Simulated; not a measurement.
Bh+, 106 electrons, occupied as [Rn] 5f14 6d4 7s2. Calculated with a radial shooting solver on a logarithmic mesh with Libxc functionals: scalar-relativistic Kohn-Sham, LDA (Slater exchange, Perdew-Wang correlation), spin-unpolarised, spherical densities, point nucleus.

Radial electron density D(r) = 4 pi r^2 rho(r):

r (bohr)   D(r) (e/bohr)
0.0008759          46.31
0.001197           63.59
0.001635           85.05
0.002233           109.7
0.003051           134.8
0.004135           154.9
0.005649           164.7
0.007717           159.8
0.01054            145.4
0.0144             140.4
0.01968            164.6
0.02688            207.1
0.03673            218.3
0.05017            184.6
0.06854            182.4
0.09364            218.0
0.1279             180.1
0.1734             146.6
0.2369             166.8
0.3236             104.6
0.4421             64.26
0.6039             62.47
0.8251             38.65
1.127              20.55
1.54               9.730
2.104              4.223
2.874              1.763
3.926             0.4575
5.364            0.04899
7.328           0.001586

D(r) has 5 maxima, at r = 0.00593, 0.0334, 0.0967, 0.229, 0.527 bohr, and minima at 0.0133, 0.0594, 0.165, 0.449 bohr, inside which lie 1.79, 10.58, 30.20, 63.17 electrons.

Timing: the calculation behind this took 0.21 s of wall time on one thread (processor not recorded).
